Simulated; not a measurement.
Relaxation of O3Si3 (start arrangement: trigonal prism, atoms in the order Si-O-Si-O-Si-O). Method: PBE-D3(BJ)/def2-TZVP, restricted.

Input:
```yaml
crystal:
  periodic: [false, false, false]
  atoms:
    - { symbol: Si, position_ang: [1.0706, 0.0, 0.9272] }
    - { symbol: O, position_ang: [1.0706, 0.0, -0.9272] }
    - { symbol: Si, position_ang: [-0.5353, 0.9272, 0.9272] }
    - { symbol: O, position_ang: [-0.5353, 0.9272, -0.9272] }
    - { symbol: Si, position_ang: [-0.5353, -0.9272, 0.9272] }
    - { symbol: O, position_ang: [-0.5353, -0.9272, -0.9272] }
basis:
  gaussian: { orbitals: def2-TZVP }
hamiltonian:
  xc: pbe
  dispersion: d3bj
magnetization:
  spin_polarized: false
relax:
  f_tol: 0.004
  max_steps: 150
  escape_saddle: false
```

Output:

```
[...]
relax step  22: F+E_penalty+E_count = -29760.87784176 eV  Δ(F+E_penalty+E_count) = -5.730e-3 eV  max|allowed force component| = 1.141e-1 eV/Å  Δτ_max = 0.0691 Å  (34 SCF iters, accepted)
these checks for a lower state are left out or cut short: starts, cluster_reference, orbital_swaps, neighbouring_geometries, increment
integrals: 0.13 GiB planned
1209 factors; their error is unknown
mean field: 0.83 GiB planned
mean field -29760.65466294 eV, -1093.6838863667 hartree, gradient 1.0e-5 eV, S^2 0.000000; 0 other end points of the search recorded, 0 dependent functions left out
the calculation of the forces begins
reference -29760.65470306 eV, -1093.6838878412 hartree; 33, 33 occupied and 171, 171 virtual orbitals, 1209 factors
relax step  23: F+E_penalty+E_count = -29760.87838441 eV  Δ(F+E_penalty+E_count) = -5.427e-4 eV  max|allowed force component| = 1.184e-1 eV/Å  Δτ_max = 0.0520 Å  (36 SCF iters, accepted)
these checks for a lower state are left out or cut short: starts, cluster_reference, orbital_swaps, neighbouring_geometries, increment
integrals: 0.13 GiB planned
1209 factors; their error is unknown
mean field: 0.83 GiB planned
mean field evaluation 480: about -29760.6749 eV, gradient 1.4e-2 eV
mean field -29760.65690856 eV, -1093.6839688918 hartree, gradient 1.4e-5 eV, S^2 0.000000; 0 other end points of the search recorded, 0 dependent functions left out
the calculation of the forces begins
reference -29760.65694873 eV, -1093.6839703679 hartree; 33, 33 occupied and 171, 171 virtual orbitals, 1209 factors
relax step  24: F+E_penalty+E_count = -29760.88060520 eV  Δ(F+E_penalty+E_count) = -2.221e-3 eV  max|allowed force component| = 6.696e-2 eV/Å  Δτ_max = 0.0238 Å  (35 SCF iters, accepted)
these checks for a lower state are left out or cut short: starts, cluster_reference, orbital_swaps, neighbouring_geometries, increment
integrals: 0.13 GiB planned
1209 factors; their error is unknown
mean field: 0.83 GiB planned
mean field -29760.65747415 eV, -1093.6839896767 hartree, gradient 2.5e-5 eV, S^2 0.000000; 0 other end points of the search recorded, 0 dependent functions left out
the calculation of the forces begins
reference -29760.65751433 eV, -1093.6839911534 hartree; 33, 33 occupied and 171, 171 virtual orbitals, 1209 factors
relax step  25: F+E_penalty+E_count = -29760.88118051 eV  Δ(F+E_penalty+E_count) = -5.753e-4 eV  max|allowed force component| = 2.160e-2 eV/Å  Δτ_max = 0.0238 Å  (33 SCF iters, accepted)
these checks for a lower state are left out or cut short: starts, cluster_reference, orbital_swaps, neighbouring_geometries, increment
integrals: 0.13 GiB planned
1209 factors; their error is unknown
mean field: 0.83 GiB planned
mean field -29760.65752956 eV, -1093.6839917131 hartree, gradient 1.5e-5 eV, S^2 0.000000; 0 other end points of the search recorded, 0 dependent functions left out
the calculation of the forces begins
reference -29760.65756977 eV, -1093.6839931909 hartree; 33, 33 occupied and 171, 171 virtual orbitals, 1209 factors
relax step  26: F+E_penalty+E_count = -29760.88125418 eV  Δ(F+E_penalty+E_count) = -7.367e-5 eV  max|allowed force component| = 1.882e-2 eV/Å  Δτ_max = 0.0123 Å  (35 SCF iters, accepted)
these checks for a lower state are left out or cut short: starts, cluster_reference, orbital_swaps, neighbouring_geometries, increment
integrals: 0.13 GiB planned
1209 factors; their error is unknown
mean field: 0.83 GiB planned
mean field -29760.65754225 eV, -1093.6839921796 hartree, gradient 1.5e-5 eV, S^2 0.000000; 0 other end points of the search recorded, 0 dependent functions left out
the calculation of the forces begins
reference -29760.65758251 eV, -1093.6839936591 hartree; 33, 33 occupied and 171, 171 virtual orbitals, 1209 factors
relax step  27: F+E_penalty+E_count = -29760.88125313 eV  Δ(F+E_penalty+E_count) = +1.043e-6 eV  max|allowed force component| = 1.794e-2 eV/Å  Δτ_max = 0.0158 Å  (34 SCF iters, rejected (line search))
these checks for a lower state are left out or cut short: starts, cluster_reference, orbital_swaps, neighbouring_geometries, increment
integrals: 0.13 GiB planned
1209 factors; their error is unknown
mean field: 0.83 GiB planned
mean field evaluation 512: about -29760.6576 eV, gradient 1.4e-5 eV
mean field -29760.65758098 eV, -1093.6839936027 hartree, gradient 1.4e-5 eV, S^2 0.000000; 0 other end points of the search recorded, 0 dependent functions left out
the calculation of the forces begins
reference -29760.65762121 eV, -1093.6839950813 hartree; 33, 33 occupied and 171, 171 virtual orbitals, 1209 factors
relax step  28: F+E_penalty+E_count = -29760.88128720 eV  Δ(F+E_penalty+E_count) = -3.302e-5 eV  max|allowed force component| = 5.761e-3 eV/Å  Δτ_max = 0.0077 Å  (35 SCF iters, accepted)
these checks for a lower state are left out or cut short: starts, cluster_reference, orbital_swaps, neighbouring_geometries, increment
integrals: 0.13 GiB planned
1209 factors; their error is unknown
mean field: 0.83 GiB planned
mean field -29760.65758588 eV, -1093.6839937830 hartree, gradient 1.4e-5 eV, S^2 0.000000; 0 other end points of the search recorded, 0 dependent functions left out
the calculation of the forces begins
reference -29760.65762613 eV, -1093.6839952621 hartree; 33, 33 occupied and 171, 171 virtual orbitals, 1209 factors
relax step  29: F+E_penalty+E_count = -29760.88129356 eV  Δ(F+E_penalty+E_count) = -6.360e-6 eV  max|allowed force component| = 6.286e-3 eV/Å  Δτ_max = 0.0046 Å  (36 SCF iters, accepted)
these checks for a lower state are left out or cut short: starts, cluster_reference, orbital_swaps, neighbouring_geometries, increment
integrals: 0.13 GiB planned
1209 factors; their error is unknown
mean field: 0.83 GiB planned
mean field -29760.65758608 eV, -1093.6839937904 hartree, gradient 1.9e-5 eV, S^2 0.000000; 0 other end points of the search recorded, 0 dependent functions left out
the calculation of the forces begins
reference -29760.65762633 eV, -1093.6839952695 hartree; 33, 33 occupied and 171, 171 virtual orbitals, 1209 factors
relax step  30: F+E_penalty+E_count = -29760.88129416 eV  Δ(F+E_penalty+E_count) = -5.966e-7 eV  max|allowed force component| = 4.874e-3 eV/Å  Δτ_max = 0.0001 Å  (22 SCF iters, accepted)
these checks for a lower state are left out or cut short: starts, cluster_reference, orbital_swaps, neighbouring_geometries, increment
integrals: 0.13 GiB planned
1209 factors; their error is unknown
mean field: 0.83 GiB planned
mean field -29760.65758502 eV, -1093.6839937513 hartree, gradient 1.7e-5 eV, S^2 0.000000; 0 other end points of the search recorded, 0 dependent functions left out
the calculation of the forces begins
reference -29760.65762527 eV, -1093.6839952304 hartree; 33, 33 occupied and 171, 171 virtual orbitals, 1209 factors
relax step  31: F+E_penalty+E_count = -29760.88129414 eV  Δ(F+E_penalty+E_count) = +1.979e-8 eV  max|allowed force component| = 2.858e-3 eV/Å  Δτ_max = 0.0016 Å  (28 SCF iters, rejected (line search))
these checks for a lower state are left out or cut short: starts, cluster_reference, orbital_swaps, neighbouring_geometries, increment
integrals: 0.13 GiB planned
1209 factors; their error is unknown
mean field: 0.83 GiB planned
mean field -29760.65758644 eV, -1093.6839938036 hartree, gradient 6.4e-5 eV, S^2 0.000000; 0 other end points of the search recorded, 0 dependent functions left out
the calculation of the forces begins
reference -29760.65762669 eV, -1093.6839952827 hartree; 33, 33 occupied and 171, 171 virtual orbitals, 1209 factors
relax step  32: F+E_penalty+E_count = -29760.88129574 eV  Δ(F+E_penalty+E_count) = -1.586e-6 eV  max|allowed force component| = 9.086e-4 eV/Å  Δτ_max = 0.0006 Å  (24 SCF iters, accepted)
integrals: 0.13 GiB planned
1209 factors; their error is unknown
mean field: 0.83 GiB planned
mean field evaluation 544: about -29760.6029 eV, gradient 6.0e0 eV
mean field -29760.65758644 eV, -1093.6839938036 hartree, gradient 6.4e-5 eV, S^2 0.000000; 2 other end points of the search recorded, 0 dependent functions left out
the calculation of the forces begins
reference -29760.65762669 eV, -1093.6839952827 hartree; 33, 33 occupied and 171, 171 virtual orbitals, 1209 factors
Total energy: -29760.88133599 eV, -1093.6922164479 hartree
Atom 0 at     1.104817    -0.198227    -0.339692 Å, force     0.000909    -0.000064    -0.000269 eV/Å
Atom 1 at     2.558788    -0.336093    -0.806445 Å, force    -0.000205     0.000166     0.000005 eV/Å
Atom 2 at    -0.996770     1.029823     0.165839 Å, force    -0.000489     0.000017     0.000127 eV/Å
Atom 3 at    -1.406891     2.509937     0.059107 Å, force     0.000113     0.000145    -0.000037 eV/Å
Atom 4 at    -1.415912    -1.444580     0.716116 Å, force    -0.000129    -0.000044     0.000011 eV/Å
Atom 5 at     0.155968    -1.560860     0.205076 Å, force    -0.000198    -0.000219     0.000163 eV/Å
Dipole moment:    -0.765324    -0.646188     0.364729 e Å
```

Vibrations at the relaxed geometry, end of the output:

```
mean field -29760.65756398 eV, -1093.6839929782 hartree, gradient 7.8e-7 eV, S^2 0.000000; 0 other end points of the search recorded, 0 dependent functions left out
the calculation of the forces begins
reference -29760.65760415 eV, -1093.6839944544 hartree; 33, 33 occupied and 171, 171 virtual orbitals, 1209 factors
Total energy: -29760.88132963 eV, -1093.6922162141 hartree
Atom 0 at     1.104817    -0.198227    -0.339692 Å, force     0.000933    -0.000045    -0.000364 eV/Å
Atom 1 at     2.558788    -0.336093    -0.806445 Å, force    -0.000234     0.000165     0.000035 eV/Å
Atom 2 at    -0.996770     1.029823     0.165839 Å, force    -0.000391     0.000092     0.000195 eV/Å
Atom 3 at    -1.406891     2.509936     0.059107 Å, force     0.000080     0.000090    -0.000065 eV/Å
Atom 4 at    -1.415912    -1.444580     0.716116 Å, force    -0.000173    -0.000108    -0.000018 eV/Å
Atom 5 at     0.155968    -1.560860     0.205076 Å, force    -0.000214    -0.000194     0.000216 eV/Å
Dipole moment:    -0.765324    -0.646187     0.364729 e Å
Vibrations: 35.46 82.64 128.96 190.31 244.18 278.26 339.01 379.19 584.47 841.14 1157.57 1187.74 cm⁻¹, zero-point energy 0.337789 eV
```

Outcome: the atoms rearrange to a network that is planar, 6 bonds (2 O with 1 neighbour, 1 O with 2 neighbours, 1 Si with 2 neighbours, 2 Si with 3 neighbours); minimum. The multiplicity was held at 1; other spin states were not compared, and one may lie lower. Another start of this set ends 319.4 kJ/mol lower at this level (planar, 6 bonds (3 O with 2 neighbours, 3 Si with 2 neighbours); D3h). Bonds are judged by distance (1.2 times the sum of covalent radii, 1.32 for bridging hydrogen, 1.5 where pieces are held stiffly; atoms across a flat four-ring of two O, N, S or halogen bridges, and doubly bridged s-block atoms, are not joined).
